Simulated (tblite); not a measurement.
Task: What does the GFN2-xTB structure of `CC1=C[C@@H]2[C]=C[C@H]1O2` [radical] look like in three dimensions? (Doublet state.)

Result: 
```
atom  x, y, z in Å
C1     2.0449   -0.1870   -0.1280
C2     0.5854   -0.2818    0.1031
C3    -0.2754   -1.2887    0.0179
C4    -1.6402   -0.6819    0.3555
C5    -1.9593    0.2300   -0.8207
C6    -1.1256    1.2383   -0.7932
C7    -0.2839    0.9280    0.4777
O8    -1.2669    0.3072    1.3090
H9     2.2471    0.5268   -0.9270
H10    2.4525   -1.1560   -0.4042
H11    2.5496    0.1671    0.7709
H12   -0.1253   -2.3155   -0.2439
H13   -2.4182   -1.3415    0.7206
H14   -0.9789    2.0879   -1.4229
H15    0.1897    1.7750    0.9633
```

Orientation and origin are arbitrary. Atoms count from 1 in this order. C3 (carbon bonded to 2 C and H) is planar (angles 130.7°, 124.0° and 105.3°, sum 360.0°, 0.01 Å off the plane of its three neighbours). The 5-membered ring C2–C3–C4–O8–C7 has internal angles of 95.3° to 105.3° (sum 507°, against 540° for a flat polygon); it is puckered, 0.24 Å rms from its mean plane, widest ring torsion 54°. C6 (carbon bonded to 2 C and H) is planar (angles 133.5°, 124.5° and 102.0°, sum 360.0°, 0.00 Å off the plane of its three neighbours). C2 (carbon bonded to 3 C) is planar (angles 132.7°, 123.1° and 104.2°, sum 360.0°, 0.02 Å off the plane of its three neighbours).

Bonds between heavy atoms (Å): C1–C2 1.481, C2=C3 1.327, C3–C4 1.531, C4–C5 1.522, C5=C6 1.309, C6–C7 1.556, C7–O8 1.429, C2–C7 1.536, C4–O8 1.424.

The geometry is computed with GFN2-xTB (gas phase). This method treats the open shell by occupation alone, without spin polarisation.

Point group: C1 (no symmetry element, even within 0.4 Å). Its GFN2-xTB frequencies are all real (lowest 128 cm⁻¹).

Hardware: Arm Neoverse V1, one thread, shared host. Cost: 0.34 s. This is the geometry optimisation.
